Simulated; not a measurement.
Question: Charge is removed step by step from the 2p (averaged over the sub-levels emptied) level of S3+, starting from [Ne] 3s2 3p1. Calculated with a radial shooting solver on a logarithmic mesh with Libxc functionals: Dirac Kohn-Sham, PBE, spin-unpolarised, spherical densities, point nucleus; open shells are shared between the two j in proportion to 2j + 1. At the starting occupation the eigenvalue is -198.31 eV. Estimate the energy to remove one whole electron from this level, the eigenvalue at the end, and how far E(n) bends from a straight line.

Answer: Delta-SCF 219.74 eV; final eigenvalue -241.72 eV; the deviation from the straight line is -5.427 eV at 0.5 electron removed, the largest on the grid computed. Slater's transition state (half an electron removed) gives 219.61 eV. Integrating minus the eigenvalue over the occupation (Janak's theorem) gives 219.74 eV. The mean slope of the eigenvalue, de/dn, is 43.4 eV per electron.

Timing: 5 timed runs behind this took 0.07 to 0.08 s of wall time each (median 0.08 s), on one thread (processor not recorded).
